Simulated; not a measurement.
Np LXVI, configuration [Ne] 3s1.75 3p6 3d10 4f0.25 (fractional occupations, a model configuration). Calculated with a radial shooting solver on a logarithmic mesh with Libxc functionals: Dirac Kohn-Sham, LDA (Slater exchange, VWN5 correlation), spin-unpolarised, spherical densities, finite nucleus; open shells are shared between the two j in proportion to 2j + 1; Fermi nuclear charge, rms radius 5.7436 fm.

Normalised radial functions P(r) = r R(r) (large component), r in bohr:

r           3p1/2    4s1/2   4f7/2
0.001745   0.1830   0.4866  0.0000
0.0022     0.2295   0.5455  0.0000
0.002775   0.2894   0.6012  0.0000
0.0035     0.3667   0.6478  0.0000
0.004449   0.4700   0.6774  0.0000
0.00561    0.5975   0.6759  0.0001
0.007075   0.7568   0.6305  0.0002
0.008995   0.9572   0.5202  0.0004
0.01134    1.1811   0.3382  0.0009
0.01431    1.4191   0.0761  0.0022
0.01819    1.6438  -0.2657  0.0051
0.02293    1.7791  -0.6197  0.0115
0.02892    1.7465  -0.9119  0.0254
0.03648    1.4455  -1.0211  0.0542
0.04637    0.7687  -0.8087  0.1139
0.05848   -0.2311  -0.2343  0.2230
0.07375   -1.4093   0.5820  0.4123
0.09375   -2.4715   1.3054  0.7239
0.1182    -2.9629   1.3926  1.1440
0.1491    -2.7306   0.5874  1.6285
0.1895    -1.9056  -0.8831  2.0464
0.239     -0.9967  -2.0560  2.1582
0.3015    -0.3659  -2.2273  1.8444
0.3802    -0.0869  -1.4911  1.2067
0.4833    -0.0111  -0.5968  0.5443
0.6095    -0.0008  -0.1419  0.1626
0.7686    0.0000  -0.0175  0.0281

3p1/2: eigenvalue -9228.1 eV, 1 radial node at r = 0.0557 bohr, <r> = 0.133 bohr, 90 % of the charge inside 0.200 bohr. 4s1/2 (empty): eigenvalue -4805.5 eV, 3 radial nodes at r = 0.0151, 0.0628, 0.165 bohr, <r> = 0.278 bohr, 90 % of the charge inside 0.394 bohr. 4f7/2: eigenvalue -3776.8 eV, 0 radial nodes, <r> = 0.258 bohr, 90 % of the charge inside 0.376 bohr.

Timing: the calculation behind this took 0.13 s on one thread (processor not recorded).
